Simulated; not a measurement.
Reaction (redistribution): `C[SiH2][BH][ZnH]` + `BC(=C)Cl` → `Cl[BH][ZnH]` + `BC(=C)[SiH2]C`

Computed with an electronic-structure code on PBE0-D4/def2-TZVP structures; ΔE is electronic, products minus reactants. CBS: MP2 limit from def2 TZ/QZ plus the TZ coupled-cluster correction, frozen cores. Functionals use def2-TZVPP. Scalar relativity is left out up to krypton. Each species was taken in one conformer, which may not be the lowest.

`C[SiH2][BH][ZnH]`:

```xyz
11

C    -0.503    1.098   -1.180
Si    0.615   -0.369   -0.824
B     0.349   -1.269    0.943
Zn   -0.509   -0.388    2.615
H    -1.547    0.782   -1.254
H    -0.234    1.582   -2.121
H    -0.433    1.842   -0.383
H     2.033    0.113   -0.704
H     0.579   -1.306   -1.986
H     0.811   -2.374    1.037
H    -1.161    0.289    3.858
```

`BC(=C)Cl`:

```xyz
8

B     1.142    0.472   -0.419
C    -0.239    0.316    0.236
C    -0.922   -0.832    0.176
Cl   -0.940    1.669    1.082
H     1.752    1.494   -0.365
H     1.587   -0.480   -0.990
H    -1.897   -0.966    0.630
H    -0.484   -1.672   -0.351
```

`Cl[BH][ZnH]`:

Cartesian coordinates in Å:
```
Cl 2.169 -0.359 0.113
B 0.588 -0.069 -0.587
Zn -1.067 0.144 0.657
H 0.603 -0.018 -1.783
H -2.293 0.302 1.599
```

`BC(=C)[SiH2]C`:

Cartesian coordinates in Å:
```
B 1.267 1.491 0.219
C 0.673 0.138 0.659
C 0.763 -0.183 1.961
Si -0.158 -1.014 -0.560
C -1.624 -0.183 -1.372
H 1.218 1.867 -0.919
H 1.793 2.194 1.037
H 0.372 -1.114 2.371
H 1.240 0.487 2.675
H -0.592 -2.247 0.159
H 0.827 -1.409 -1.607
H -2.088 -0.842 -2.110
H -2.379 0.084 -0.630
H -1.311 0.731 -1.884
```

```
  level  ΔE (kJ/mol)
PBE0-D4       -156.4
ωB97M-V       -166.7
```

(1) What does CCSD(T)/CBS give? (An estimate is asked.)

Largest T1 diagnostic among the species: 0.015.

Answers

(1) The program gave: -164.6 kJ/mol. The listed levels differ from it by 8.2, -2.1 kJ/mol.

From PBE to PBE0 (25 % exact exchange), in def2-TZVPP and without D4, ΔE moves by −6.4 kJ/mol.

CCSD(T)/CBS has its own doubt, a few kJ/mol, so smaller differences from it don't rank the levels.

Wall-clock times of runs on species here (5 to 14 atoms): PBE0-D4/def2-TZVPP single point (4 runs), 2.5 to 5.5 s each; B97M-V/def2-TZVPP single point (3 runs), 8.5 to 13 s each; wB97M-V/def2-TZVPP single point (4 runs), 9.5 to 17 s each; PBE0-D4/def2-TZVP relaxation (4 runs), 13 to 51 s each; PBE0-D4/def2-TZVP vibrational analysis (3 runs), 56 s to 5.9 min each; CCSD(T)/def2-TZVPP single point (2 runs), 50 s to 3.2 min each. They ran on 2 to 4 threads of Arm Neoverse V1 (where recorded). Some hosts were shared with other jobs. The program was a development build.
